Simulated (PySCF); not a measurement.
Fill in the blanks.

Species: C5H8F4O.
Numbering: `[CH3:1][CH2:2][O:3][CH2:4][C@H:5]([F:6])[C:7]([F:8])([F:9])[F:10]` (hydrogens: H11, H12, H13 on C1; H14, H15 on C2; H16, H17 on C4; H18 on C5)

Structure used (PBE0-D3(BJ)/def2-SVP), in Å, numbered top down from 1:
```xyz
18
C5H8F4O angstrom
C      2.6583    0.2298   -0.4857
C      1.4454    1.0820   -0.1672
O      0.4633    0.4090    0.5802
C     -0.2552   -0.5539   -0.1163
C     -1.4424   -0.9728    0.7264
F     -2.0232   -2.0618    0.1385
C     -2.5212    0.0947    0.8605
F     -3.5844   -0.4033    1.4888
F     -2.0800    1.1384    1.5546
F     -2.9213    0.5300   -0.3364
H      3.0976   -0.1755    0.4383
H      2.4105   -0.6145   -1.1472
H      3.4240    0.8334   -0.9960
H      0.9989    1.4821   -1.0999
H      1.7400    1.9459    0.4473
H      0.3290   -1.4725   -0.3168
H     -0.6201   -0.1733   -1.0914
H     -1.1084   -1.2332    1.7447
```

```csv
property,level,value
point group,PBE0-D3(BJ)/def2-SVP,?
"rotational constants A, B, C",PBE0-D3(BJ)/def2-SVP,?
dipole moment,PBE0/def2-SVPD,?
HOMO energy,PBE0/def2-SVPD,-8.02 eV
LUMO energy,PBE0/def2-SVPD,0.54 eV
lowest singlet excitation,TDDFT PBE0/def2-SVPD,"7.35 eV (169 nm, f = 0.014)"
strongest line among the 10 lowest singlet transitions,TDDFT PBE0/def2-SVPD,"S4 at 8.18 eV (152 nm, f = 0.037)"
lowest triplet excitation (Tamm–Dancoff),TDA PBE0/def2-SVPD,7.15 eV
static isotropic polarisability,PBE0/def2-SVPD,70.1 au
vertical ionisation energy,ΔSCF PBE0/def2-SVPD,10.15 eV
electronic spatial extent ⟨r²⟩ about the centre of nuclear charge,PBE0/def2-SVPD,1760 bohr²
13C chemical shifts (computed TMS as zero) by class,GIAO CAM-B3LYP/pcSseg-1,"130.3 (C7), 90.0 (C5), 68.6 (C2), 68.1 (C4), 14.4 (C1) ppm"
1H chemical shifts (computed TMS as zero) by class,GIAO CAM-B3LYP/pcSseg-1,"4.44 (H18), 3.92 (H15), 3.91 (H16), 3.29 (H14), 3.24 (H17), 1.20 (H11/H12/H13) ppm"
"isotropic shieldings of nuclei other than C and H, by class",GIAO CAM-B3LYP/pcSseg-1,"304 (O3), 271 (F8/F9/F10), 415 (F6) ppm"
```

The electronic properties come from PySCF, for the isolated species, density fitting. NMR classes are plain means over equivalent atoms (diastereotopic ones count apart unless rotation or inversion swaps them), as if these changed places fast; in this geometry the members of some classes differ.

The point group?

C1.

What is the dipole moment?

3.17 D.

Give the rotational constants A, B, C.

2.425, 0.727, 0.637 GHz.

The largest Löwdin shares of the HOMO are 0.57 on O3, 0.10 on C4, 0.08 on C2 and 0.08 on C1. The principal polarisabilities are 62.8, 66.4 and 81.0 au; their mean is the isotropic value. The ΔSCF ionisation energy exceeds −ε(HOMO) by 2.13 eV with PBE0. In wavenumbers S1 is 59300 cm⁻¹ (1 eV = 8065.54 cm⁻¹).

One conformer stands for the species.

Wall times with 18 atoms in the input: CAM-B3LYP/pcSseg-1 NMR shielding, 2.1 min; TDDFT PBE0/def2-SVPD, 6.6 min; PBE0-D3(BJ)/def2-SVP geometry optimisation, 6.6 min. They ran on one thread of Intel Xeon at 2.5 GHz. The times give a sense of scale, and aren't a controlled comparison. The hosts were shared, so the times are rough.
